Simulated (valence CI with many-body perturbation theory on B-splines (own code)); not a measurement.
## E1 transitions of Hs IV

Level of theory: valence CI with perturbative core correlation (CI+MBPT): five valence electrons over a frozen Dirac-Fock core [Rn] 5f14, radial functions for each j: 7 s, 7 p, 8 d, 6 f, 4 g, 1 h, with the one-electron correlation potential Σ1, the two-electron term Σ2, the three-electron term Σ3, Breit, model QED; selected CI, second order for the rest, scaled by the run's own slope (own B-spline code, finite nucleus).

No measured levels were compared; by estimate terms of the open shell hold to 2 to 4 % of their energy, and close levels can change places; different configurations can be misplaced against each other by 1,000 to 8,000 cm⁻¹. Among the levels kept, up to 2500 cm⁻¹ of a level comes from second order outside the variational space, and about a tenth of that is noise between levels of different J, which matters for small intervals.

Lines 101 to 150 of 581 in falling wavelength, among levels below 125075 cm⁻¹, chosen from the strongest by gf and those to the six lowest levels. Wavelengths and rates use the calculated energies, so an error of 2000 cm⁻¹ moves a line at 153.6 nm by 3.1 % and its rate by three times that or more. Electric multipoles are in the length gauge, E1 and E2 with the static RPA response of the core. Weak lines are less certain than strong ones. Lines between different terms over intervals too small for the method are left out, as are lines whose strength nearly cancels. Where a level lies close to another of its J and parity, the split of strength between their lines is uncertain. The highest levels of a list are the least certain.

Levels are named by their leading jj configuration (3d3/2^4 stands for four electrons in 3d with j = 3/2), which in mixed levels can hold well under half, so a name can repeat and another be missing. Letters in brackets count levels of one name in rising energy.

```
λ vac (nm)                               Upper                            Lower   A (s⁻¹)  S (a.u.)
     153.6   (6d3/2^2 6d5/2^2 7p1/2) J=7/2 [b]      (6d3/2^2 6d5/2^3) J=7/2 [a]  2.86e+07  4.10e-01
     153.5        (6d3/2^3 7s 7p1/2) J=3/2 [a]     (6d3/2^3 6d5/2 7s) J=3/2 [a]  5.46e+07  3.90e-01
     153.5  (6d3/2^2 6d5/2 7s 7p1/2) J=3/2 [b]   (6d3/2^2 6d5/2^2 7s) J=5/2 [a]  7.89e+07  5.64e-01
     153.5  (6d3/2^2 6d5/2 7s 7p1/2) J=5/2 [c]       (6d3/2^2 6d5/2 7s^2) J=5/2  3.93e+07  4.21e-01
     153.0  (6d3/2^2 6d5/2 7s 7p1/2) J=9/2 [b]  (6d3/2^2 6d5/2^2 7s) J=11/2 [a]  2.26e+07  3.98e-01
     152.7  (6d3/2^2 6d5/2 7s 7p1/2) J=7/2 [d]     (6d3/2 6d5/2^3 7s) J=7/2 [a]  2.97e+07  4.17e-01
     152.6     (6d3/2^3 6d5/2 7p1/2) J=7/2 [a]     (6d3/2^3 6d5/2 7s) J=5/2 [a]  3.96e+07  5.56e-01
     152.5   (6d3/2^2 6d5/2^2 7p1/2) J=7/2 [b]   (6d3/2^2 6d5/2^2 7s) J=9/2 [a]  1.47e+08  2.06e+00
     152.3   (6d3/2^2 6d5/2^2 7p1/2) J=7/2 [f]   (6d3/2^2 6d5/2^2 7s) J=9/2 [f]  4.01e+07  5.60e-01
     151.9   (6d3/2^2 6d5/2^2 7p1/2) J=7/2 [c]   (6d3/2^2 6d5/2^2 7s) J=7/2 [a]  3.04e+07  4.21e-01
     151.9     (6d3/2 6d5/2^3 7p1/2) J=9/2 [a]   (6d3/2^2 6d5/2^2 7s) J=9/2 [e]  4.59e+07  7.93e-01
     151.8     (6d3/2^2 6d5/2 7s 7p1/2) J=11/2  (6d3/2^2 6d5/2^2 7s) J=11/2 [a]  4.30e+07  8.91e-01
     150.0      (6d3/2^2 6d5/2^2 7p1/2) J=13/2  (6d3/2^2 6d5/2^2 7s) J=11/2 [a]  2.31e+07  5.38e-01
     149.7   (6d3/2^2 6d5/2^2 7p1/2) J=5/2 [a]      (6d3/2^3 6d5/2^2) J=7/2 [a]  3.59e+07  3.56e-01
     149.5  (6d3/2^2 6d5/2 7s 7p1/2) J=5/2 [d]       (6d3/2^2 6d5/2 7s^2) J=5/2  3.47e+07  3.43e-01
     149.4   (6d3/2^2 6d5/2^2 7p1/2) J=9/2 [b]  (6d3/2^2 6d5/2^2 7s) J=11/2 [a]  1.18e+08  1.95e+00
     149.3   (6d3/2^2 6d5/2^2 7p1/2) J=5/2 [a]             (6d3/2^3 7s^2) J=3/2  4.17e+07  4.11e-01
     149.2   (6d3/2^2 6d5/2^2 7p1/2) J=7/2 [a]   (6d3/2^2 6d5/2^2 7s) J=5/2 [a]  6.32e+07  8.28e-01
     149.1     (6d3/2 6d5/2^3 7p1/2) J=9/2 [b]   (6d3/2^2 6d5/2^2 7s) J=9/2 [f]  4.42e+07  7.23e-01
     148.9     (6d3/2^3 6d5/2 7p1/2) J=3/2 [a]            (6d3/2^4 6d5/2) J=5/2  1.06e+07  6.90e-02
     148.4   (6d3/2^2 6d5/2^2 7p1/2) J=5/2 [c]      (6d3/2^2 6d5/2^3) J=7/2 [a]  6.14e+07  5.95e-01
     148.1     (6d3/2^3 6d5/2 7p1/2) J=7/2 [b]         (6d3/2^3 6d5/2 7s) J=9/2  1.78e+08  2.28e+00
     147.9   (6d3/2^2 6d5/2^2 7p1/2) J=5/2 [d]   (6d3/2^2 6d5/2^2 7s) J=5/2 [b]  5.35e+07  5.13e-01
     147.8  (6d3/2 6d5/2^2 7s 7p1/2) J=9/2 [b]     (6d3/2 6d5/2^3 7s) J=7/2 [a]  3.46e+07  5.51e-01
     147.7   (6d3/2^2 6d5/2^2 7p1/2) J=5/2 [c]      (6d3/2^2 6d5/2^3) J=5/2 [a]  4.11e+07  3.93e-01
     147.1  (6d3/2^2 6d5/2^2 7p1/2) J=11/2 [b]      (6d3/2^2 6d5/2^2 7s) J=13/2  2.36e+08  4.44e+00
     147.0            (6d3/2^3 7s 7p1/2) J=1/2      (6d3/2^3 6d5/2^2) J=3/2 [a]  1.80e+07  5.66e-02
     146.9  (6d3/2^2 6d5/2 7s 7p1/2) J=9/2 [c]   (6d3/2^2 6d5/2^2 7s) J=9/2 [b]  3.72e+07  5.81e-01
     146.8         (6d3/2^3 6d5/2 7p3/2) J=7/2     (6d3/2 6d5/2^3 7s) J=5/2 [a]  3.00e+07  3.74e-01
     146.4      (6d3/2 6d5/2^2 7s 7p1/2) J=5/2   (6d3/2^2 6d5/2^2 7s) J=3/2 [e]  6.38e+07  5.93e-01
     146.4     (6d3/2 6d5/2^3 7p1/2) J=7/2 [a]   (6d3/2^2 6d5/2^2 7s) J=9/2 [c]  8.14e+07  1.01e+00
     146.3   (6d3/2^2 6d5/2^2 7p1/2) J=7/2 [d]   (6d3/2^2 6d5/2^2 7s) J=9/2 [b]  1.28e+08  1.58e+00
     146.1     (6d3/2 6d5/2^3 7p1/2) J=7/2 [a]   (6d3/2^2 6d5/2^2 7s) J=7/2 [b]  3.26e+07  4.02e-01
     146.0  (6d3/2^2 6d5/2 7s 7p1/2) J=3/2 [c]      (6d3/2^2 6d5/2^3) J=5/2 [a]  5.41e+07  3.33e-01
     146.0         (6d3/2^3 6d5/2 7p3/2) J=9/2   (6d3/2^2 6d5/2^2 7s) J=9/2 [f]  4.34e+07  6.67e-01
     145.7     (6d3/2 6d5/2^2 7s 7p1/2) J=11/2   (6d3/2^2 6d5/2^2 7s) J=9/2 [e]  5.24e+07  9.61e-01
     145.5  (6d3/2 6d5/2^2 7s 7p1/2) J=9/2 [b]   (6d3/2^2 6d5/2^2 7s) J=9/2 [e]  3.46e+07  5.26e-01
     145.5        (6d3/2^3 7s 7p1/2) J=3/2 [b]      (6d3/2^3 6d5/2^2) J=3/2 [a]  9.71e+06  5.90e-02
     145.2     (6d3/2 6d5/2^3 7p1/2) J=9/2 [a]   (6d3/2^2 6d5/2^2 7s) J=9/2 [d]  2.22e+07  3.34e-01
     145.0     (6d3/2^3 6d5/2 7p1/2) J=7/2 [b]     (6d3/2^3 6d5/2 7s) J=7/2 [a]  3.77e+07  4.55e-01
     144.9     (6d3/2^3 6d5/2 7p1/2) J=5/2 [b]     (6d3/2^3 6d5/2 7s) J=7/2 [a]  1.59e+08  1.43e+00
     144.9   (6d3/2^2 6d5/2^2 7p1/2) J=9/2 [b]      (6d3/2^3 6d5/2^2) J=7/2 [b]  2.79e+07  4.18e-01
     144.7         (6d3/2 6d5/2^3 7p1/2) J=1/2   (6d3/2^2 6d5/2^2 7s) J=3/2 [d]  1.09e+08  3.27e-01
     144.7   (6d3/2^2 6d5/2^2 7p1/2) J=9/2 [a]          (6d3/2^3 6d5/2^2) J=9/2  2.60e+07  3.88e-01
     144.0     (6d3/2^3 6d5/2 7p1/2) J=5/2 [a]     (6d3/2^3 6d5/2 7s) J=3/2 [a]  2.43e+07  2.15e-01
     143.9   (6d3/2^2 6d5/2^2 7p1/2) J=3/2 [b]       (6d3/2^2 6d5/2 7s^2) J=5/2  6.37e+07  3.74e-01
     143.7     (6d3/2 6d5/2^3 7p1/2) J=7/2 [c]   (6d3/2^2 6d5/2^2 7s) J=9/2 [e]  6.71e+07  7.87e-01
     143.5   (6d3/2^2 6d5/2^2 7p1/2) J=9/2 [a]         (6d3/2^3 6d5/2^2) J=11/2  3.01e+07  4.39e-01
     143.4     (6d3/2^3 6d5/2 7p3/2) J=5/2 [c]     (6d3/2 6d5/2^3 7s) J=5/2 [a]  5.02e+07  4.38e-01
     143.3   (6d3/2^2 6d5/2^2 7p1/2) J=5/2 [d]      (6d3/2^2 6d5/2^3) J=7/2 [a]  9.76e+07  8.51e-01
```

Time and hardware: the calculation behind this needed 15 min of wall time on one thread of Intel Xeon at 2.3 GHz. The host was shared, so the time is rough.
